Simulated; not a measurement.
Reactions of `C=C([SiH3])S`.

Calculated with an electronic-structure code (gas phase, PBE0-D4/def2-TZVP geometries, no zero-point term in ΔE). CCSD(T)/CBS is the MP2 limit (def2-TZVPP, def2-QZVPP) plus CCSD(T) − MP2 in def2-TZVPP, frozen cores. This one scheme is used for every species. Functionals use def2-TZVPP. One conformer a species, not always the lowest.

```json
{"reaction": "`C=C([SiH3])S` + `BO[SiH2]S` → `BO[SiH2]S[SiH3]` + `C=CS`", "PBE0-D4 (kJ/mol)": "-64", "ωB97M-V (kJ/mol)": "-61", "CCSD(T)/CBS(def2) (kJ/mol)": "-60"}
{"reaction": "`C=C([SiH3])S` + H₂ → `C=C[SiH3]` + H₂S", "PBE0-D4 (kJ/mol)": "-53", "ωB97M-V (kJ/mol)": "-59", "CCSD(T)/CBS(def2) (kJ/mol)": "-57"}
{"reaction": "`C=C([SiH3])S` → `C[Si]SC`", "PBE0-D4 (kJ/mol)": "-83", "ωB97M-V (kJ/mol)": "-81", "CCSD(T)/CBS(def2) (kJ/mol)": "-72"}
{"reaction": "`C=C([SiH3])S` + `OC(O)=S` → `OC(=S)O[SiH3]` + `C=CS`", "PBE0-D4 (kJ/mol)": "-86", "ωB97M-V (kJ/mol)": "-93", "CCSD(T)/CBS(def2) (kJ/mol)": "-93"}
```

Largest T1 diagnostic: 0.016, for `OC(O)=S`.

Wall times of runs on species here: PBE0-D4/def2-TZVP vibrational analysis (7 runs), 0.15 s to 2.9 min each. They ran on 2 to 4 threads of various Arm Neoverse and Intel Xeon processors (where recorded). Some shared hosts; development build.
